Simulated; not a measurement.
**Molecular dynamics of Cl2H2OSn**

Input:

```yaml
crystal:
  periodic: [false, false, false]
  atoms:
    - { symbol: Sn, position_ang: [-0.066105, -0.13583, 0.189999] }
    - { symbol: H, position_ang: [0.613122, -0.384308, 1.702596] }
    - { symbol: Cl, position_ang: [1.998994, 0.444647, -1.040371] }
    - { symbol: O, position_ang: [-1.059491, 1.312856, -0.794823] }
    - { symbol: H, position_ang: [-0.344028, 1.856739, -1.225527] }
    - { symbol: Cl, position_ang: [-1.334123, -1.99071, -0.626951] }
basis:
  gaussian: { orbitals: def2-SVP }
hamiltonian:
  xc: pbe0
  dispersion: d4
md:
  timestep: 2.5
  n_steps: 40
  ensemble: nvt_langevin
  temperature: 700.0
  initial_velocities: maxwell_boltzmann
  seed: 986331
  friction: 0.02
```

Command:

```bash
$ dft run input.yaml --threads 1 --pin off --max-ram 2048MiB --backend cpu --events-out ev --progress --plain --runs-dir out
```

It goes on from the last frame of an earlier run, with new velocities.

Output, in part (step lines, the closing report, with atoms numbered from 0):

```
md step     0: t =     0.00 fs  T =   583.3 K  F+E_penalty+E_count = -32938.65612801 eV  E_kin = 0.452410 eV  (27 SCF iters)
[... lines left out ...]
Total energy: -32930.41055862 eV, -1210.1702669952 hartree
Atom 0 at    -0.198174    -0.134934     0.224935 Å, force    -1.081296    -0.159996    -1.242089 eV/Å
Atom 1 at    -0.010733    -0.541380     1.839241 Å, force     0.097719    -0.052733     0.410170 eV/Å
Atom 2 at     1.913826     0.462540    -0.688084 Å, force    -0.488059    -0.242760     0.112533 eV/Å
Atom 3 at    -1.418486     1.388175    -0.252761 Å, force     0.708405    -0.933293     0.227371 eV/Å
Atom 4 at     5.879573    12.522271     1.813989 Å, force    -0.005544    -0.008780    -0.001914 eV/Å
Atom 5 at    -1.249474    -2.195085    -0.750587 Å, force     0.768774     1.397562     0.493928 eV/Å
Dipole moment:     0.930404     1.363935     0.716820 e Å
```

The steps, from the saved trajectory:

```csv
time (fs),T (K),potential energy less start (eV)
0,583,0.000
2.5,550,0.057
5,479,0.075
7.5,488,0.101
10,523,0.070
12.5,633,0.044
15,676,-0.023
17.5,845,0.007
20,766,0.054
22.5,892,0.015
25,874,0.295
27.5,671,0.675
30,1135,0.243
32.5,3369,1.947
35,12683,5.150
37.5,8727,7.364
40,6588,8.049
42.5,6073,8.363
45,5372,8.440
47.5,4760,8.379
50,4276,8.346
52.5,4299,8.300
55,4014,8.212
57.5,3266,8.266
60,2677,8.303
62.5,2736,8.225
65,2735,8.123
67.5,2510,8.137
70,2363,8.214
72.5,2138,8.204
75,1801,8.342
77.5,1770,8.497
80,1517,8.516
82.5,1549,8.474
85,1441,8.444
87.5,1100,8.328
90,1174,8.249
92.5,1076,8.236
95,950,8.224
97.5,861,8.224
100,806,8.246
```

All steps were run. The temperature shot up to 13000 K, far beyond the bath's, so the integration failed: the time step of 2.5 fs is too long for the fastest motions that this run met, and the later frames carry no physical meaning.

Parted: O4–H5 1.00 → 13.47 Å. It ends as Cl2HOSn + H. Pairs count as bonded within 1.25 times the sum of covalent radii (0.12 Å more for H–H).

Last frame:

```xyz
6
Properties=species:S:1:pos:R:3
Sn -0.198 -0.135 0.225
H -0.011 -0.541 1.839
Cl 1.914 0.463 -0.688
O -1.419 1.388 -0.253
H 5.880 12.522 1.814
Cl -1.250 -2.195 -0.751
```

Time of the run: 3.5 min on 1 thread of Arm Neoverse V2, with other jobs on the host, peak memory 0.22 GiB.
